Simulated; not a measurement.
Reaction (ligand exchange at a B–C bond): `BC(C)(C)Cl` + HI → `BI` + `CC(C)Cl`

Program: an electronic-structure code. Geometries: PBE0-D4/def2-TZVP. ΔE: electronic, gas phase. CBS: MP2 limit from def2 TZ/QZ plus the TZ coupled-cluster correction, frozen cores. DFT in def2-TZVPP. B3LYP here is the variant with VWN-RPA as its local correlation; programs differ in this. Elements past krypton have def2 core potentials. For I outer-core shells are correlated without core-valence functions, which leaves a few kJ/mol of doubt a bond. Close contacts that the SMILES don't draw, and that count in the energies: Cl···B 2.09 Å in `BC(C)(C)Cl`.

CCSD(T)/CBS gives -59.8 kJ/mol.

Question: Another level gave -84.2 kJ/mol. Which?
A. ωB97M-V/def2-TZVPP
B. B3LYP-D4/def2-TZVPP
C. MP2/def2-TZVPP
D. HF/def2-TZVPP

Answer: D. HF/def2-TZVPP -84.2, MP2/def2-TZVPP -59.0, ωB97M-V -49.4, B3LYP-D4 -54.2 kJ/mol.

Largest T1 diagnostic among the species: 0.012.

From PBE to PBE0 (25 % exact exchange), in def2-TZVPP and without D4, ΔE moves by −5.0 kJ/mol. The D4 term adds +6.3 kJ/mol with B3LYP and +3.6 kJ/mol with PBE0; it sums over pairs of atoms, weighted by their polarisabilities, and B3LYP, whose exchange is more repulsive, gets the larger term.

CCSD(T)/CBS has its own doubt, a few kJ/mol and more with outer-core shells, so smaller differences from it don't rank the levels.

Wall-clock times of runs on species here (2 to 13 atoms): PBE0-D4/def2-TZVPP single point (4 runs), 0.35 to 4.1 s each; B3LYP-D4/def2-TZVPP single point (4 runs), 0.4 to 6.5 s each; wB97M-V/def2-TZVPP single point (4 runs), 1.2 to 16 s each; CCSD(T)/def2-TZVPP single point (4 runs), 0.8 s to 6.8 min each. They ran on 2 to 4 threads of Arm Neoverse V1 (where recorded). Some hosts were shared with other jobs. The program was a development build.
